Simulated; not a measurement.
Program: an electronic-structure code.

Input file:

```yaml
crystal:
  periodic: [false, false, false]
  atoms:
    - { symbol: Si, position_ang: [-0.554893, 0.004326, 1.417468] }
    - { symbol: O, position_ang: [0.000909, -0.577489, -0.072204] }
    - { symbol: C, position_ang: [-0.891007, -0.972935, -1.102024] }
    - { symbol: H, position_ang: [-1.376131, 1.254726, 1.238786] }
    - { symbol: H, position_ang: [-1.409615, -1.043795, 2.084183] }
    - { symbol: H, position_ang: [0.670898, 0.275909, 2.230771] }
    - { symbol: H, position_ang: [1.40727, 0.802963, -0.678078] }
    - { symbol: Se, position_ang: [2.21794, 2.042284, -0.873894] }
    - { symbol: H, position_ang: [-1.553635, -0.137162, -1.430118] }
    - { symbol: H, position_ang: [-1.538235, -1.823922, -0.784413] }
    - { symbol: H, position_ang: [-0.291987, -1.302379, -1.976055] }
    - { symbol: H, position_ang: [3.318486, 1.477474, -0.05452] }
magnetization:
  spin_polarized: true
basis:
  gaussian: { orbitals: def2-SVP }
hamiltonian:
  xc: pbe
  dispersion: d4
neb:
  order_check: false
  images: 5
  f_tol: 0.03
  max_iterations: 8
  max_displacement: 0.02
  optimiser: bfgs
  final_atoms:
    - { symbol: Si, position_ang: [-0.02211328, 0.93494347, 1.59128525] }
    - { symbol: O, position_ang: [0.34574507, -1.33402263, -0.5045484] }
    - { symbol: C, position_ang: [-0.71676115, -1.31161196, -1.43486132] }
    - { symbol: H, position_ang: [-0.17112128, 1.98310082, 2.66131034] }
    - { symbol: H, position_ang: [-1.38015883, 0.54314036, 1.095393] }
    - { symbol: H, position_ang: [0.75911756, -0.21706297, 2.14354304] }
    - { symbol: H, position_ang: [0.93034029, -0.57396418, -0.71653478] }
    - { symbol: Se, position_ang: [1.03207729, 1.90325808, -0.24190721] }
    - { symbol: H, position_ang: [-1.30415065, -0.35910539, -1.41539494] }
    - { symbol: H, position_ang: [-1.41419558, -2.13360219, -1.17277825] }
    - { symbol: H, position_ang: [-0.38192467, -1.47881956, -2.48690807] }
    - { symbol: H, position_ang: [2.32314523, 2.04374614, 0.48130333] }
  initial_path: idpp
```

Launched with:

```bash
$ dft run input.yaml --threads 4 --pin off --max-ram 5120MiB --backend cpu --events-out ev --progress --plain --runs-dir out
```

Task: Does this input run?

Result: The program refused the input.

```
Error: YAML parse error: error: line 29 column 14: unknown variant `bfgs`, expected one of quadratic_models, fire, lbfgs
  --> <input>:29:14
   |
27 |   max_iterations: 8
28 |   max_displacement: 0.02
29 |   optimiser: bfgs
   |              ^ unknown variant `bfgs`, expected one of quadratic_models, fire, lbfgs
30 |   final_atoms:
31 |     - { symbol: Si, position_ang: [-0.02211328, 0.93494347, 1.59128525] }
```

The PBE-D4/def2-SVP path search behind this (12 atoms in its input) lasted 0.03 s of wall time on 4 threads of Arm Neoverse N1. The host was shared, so the time is rough. The program was a development build.
